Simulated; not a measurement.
Gas-phase electronic energies from the program, PBE0-D4/def2-TZVP geometries. CCSD(T)/CBS is the MP2 limit (def2-TZVPP, def2-QZVPP) plus CCSD(T) − MP2 in def2-TZVPP, frozen cores. Functionals use def2-TZVPP. B3LYP here is the variant with VWN-RPA as its local correlation; programs differ in this. def2 core potentials past Kr. For Br, Sn outer-core shells are correlated without core-valence functions, which leaves a few kJ/mol of doubt a bond. Scalar relativity is left out up to krypton. Each species was taken in one conformer, which may not be the lowest.

`C[CH2][Al]([F])[Br]` + `[CH3][Sn]([F])([F])[SiH3]` → `C[CH2][Al]([F])[SiH3]` + `[CH3][Sn]([F])([F])[Br]`  (redistribution)

| level | ΔE (kcal/mol) |
| --- | --- |
| B3LYP-D4 | 21.8 |
| ωB97X-V | 21.4 |
| ωB97M-V | 22.9 |
| PBE | 20.2 |
| r2SCAN | 21.9 |
| PBE0 | 21.0 |
| HF/def2-QZVPP | 21.4 |
| MP2/CBS(def2) | 23.6 |

Question: What does CCSD(T)/CBS give? (Estimate.)

Answer: the program gave: +21.8 kcal/mol. The listed levels differ from it by 0.0, -0.4, 1.1, -1.6, 0.1, -0.8, -0.4, 1.8 kcal/mol.

Largest T1 diagnostic among the species: 0.014.

From PBE to PBE0 (25 % exact exchange), in def2-TZVPP and without D4, ΔE moves by +0.7 kcal/mol.

CCSD(T)/CBS has its own doubt, a few kJ/mol and more with outer-core shells, so smaller differences from it don't rank the levels.

Wall times of runs on species here (8 to 13 atoms): PBE0-D4/def2-TZVPP single point (4 runs), 3.2 to 5 s each on 2 to 4 threads; CCSD(T)/def2-TZVPP single point (4 runs), 3.8 s to 5.5 min each on 2 to 4 threads, plus one NVIDIA H100 GPU for one of the runs. They ran on various AMD EPYC and Arm Neoverse processors. The hosts and some GPUs were shared, and the program was a development build.
